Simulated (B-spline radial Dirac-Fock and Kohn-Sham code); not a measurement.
## No⁷¹⁺: scattering cross sections and density moments

System: No⁷¹⁺, configuration [Ar] 3d10 4s2 4p1.

Input file task.json (cfg lists n, l and occupation; rrms is the nuclear radius in fm):

```json
{"items": [{
  "Z": 102,
  "q": 71,
  "cfg": [[1, 0, 2], [2, 0, 2], [2, 1, 6], [3, 0, 2], [3, 1, 6], [3, 2, 10], [4, 0, 2], [4, 1, 1]],
  "A": 259,
  "rrms": 5.8989,
  "do": ["scatter"],
  "s": [0.0, 0.05, 0.1, 0.15, 0.2, 0.25, 0.3, 0.35, 0.4, 0.45, 0.5, 0.6, 0.7, 0.8, 0.9, 1.0, 1.1, 1.2, 1.4, 1.6, 1.8, 2.0, 2.5, 3.0, 3.5, 4.0, 5.0, 6.0],
  "pz": [0, 0.1, 0.2, 0.3, 0.4, 0.5, 0.6, 0.8, 1.0, 1.2, 1.4, 1.6, 1.8, 2.0, 2.5, 3.0, 4.0, 5.0, 7.0, 10.0, 15.0, 20.0, 30.0, 40.0, 60.0, 100.0],
  "hv_scatter": [5000, 8047.8, 10000, 17479.3, 20000, 50000, 100000, 200000]
}]}
```

Launch: `python xray_run.py task.json out`

Level of theory: Dirac-Fock orbitals of the configuration average with a finite nucleus; a radial atomic solver.

| Property | Result |
| --- | --- |
| Sum of ⟨r⟩ | 3.328 bohr |
| Sum of ⟨r²⟩ | 0.5423 bohr² |
| Sum of ⟨1/r⟩ | 777.31 per bohr |
| Langevin diamagnetic susceptibility | -0.429 × 10⁻⁶ cm³/mol |
| Lamb shielding (α²/3)Σ⟨1/r⟩ | 13800 ppm |

Coherent scattering is the Thomson cross section weighted by f₀², without anomalous dispersion; incoherent scattering is Klein-Nishina weighted by S. The Lamb formula is the non-relativistic shielding expression. Electron correlation is left out. A dash stands where the photon energy is too low for the impulse approximation behind that column.

```
hν (keV)  coherent (b)  incoherent (b)  incoherent per electron (b)
       5         626.2               –                            –
  8.0478         606.4               –                            –
      10         589.9               –                            –
 17.4793         509.4               –                            –
      20         479.6               –                            –
      50         217.2           6.107                        0.197
     100         83.58           8.810                        0.284
     200         27.81           9.670                        0.312
```

Values without a named source are computed, but for edge energies of neutral atoms, which are taken from tables.
